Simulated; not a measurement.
Program: an electronic-structure code. Geometries: PBE0-D4/def2-TZVP. ΔE: electronic, gas phase. CCSD(T)/CBS is the MP2 limit (def2-TZVPP, def2-QZVPP) plus CCSD(T) − MP2 in def2-TZVPP, frozen cores. This one scheme is used for every species. DFT in def2-TZVPP. One conformer a species, not always the lowest. Close contacts that the SMILES don't draw, and that count in the energies: Cl···B 2.22 Å in `B[SiH2]CCl`.

`B[SiH2]CCl` + NH₃ → `B[SiH2]CN` + HCl  (substitution at a C–Cl bond)

CCSD(T)/CBS gives +25.6 kJ/mol.

Question: Another level gave +27.3 kJ/mol. Which?
A. BHLYP-D4/def2-TZVPP
B. r2SCAN0-D4/def2-TZVPP
C. HF/def2-TZVPP
D. SCS-MP2/def2-TZVPP

Answer: B. r2SCAN0-D4 27.3, SCS-MP2/def2-TZVPP 20.7, BHLYP-D4 13.9, HF/def2-TZVPP -14.3 kJ/mol.

Question: What do rigid-rotor, harmonic-oscillator terms from PBE0-D4/def2-TZVP frequencies (298.15 K, 1 bar) make of the CCSD(T)/CBS value? (An estimate is asked.)

Answer: Computed: ΔZPE = -8.5 kJ/mol, ΔH = +19.2 kJ/mol, ΔS = 15 J/(mol·K), ΔG = +14.8 kJ/mol.

Largest T1 diagnostic among the species: 0.011.

From r2SCAN to r2SCAN0 (25 % exact exchange), in def2-TZVPP and without D4, ΔE moves by −3.9 kJ/mol. At CCSD(T), def2-SVP lies −22.1 kJ/mol from the extrapolated value and def2-TZVPP −4.1 kJ/mol.

CCSD(T)/CBS has its own doubt, a few kJ/mol and more with outer-core shells, so smaller differences from it don't rank the levels.

Wall times of runs on species here (2 to 12 atoms): CCSD(T)/def2-SVP single point (4 runs), 0.1 to 5.5 s each; PBE0-D4/def2-TZVP vibrational analysis (4 runs), 1.5 s to 3.7 min each. They ran on 2 threads of various AMD EPYC and Arm Neoverse processors (where recorded). Some hosts were shared with other jobs. The program was a development build.
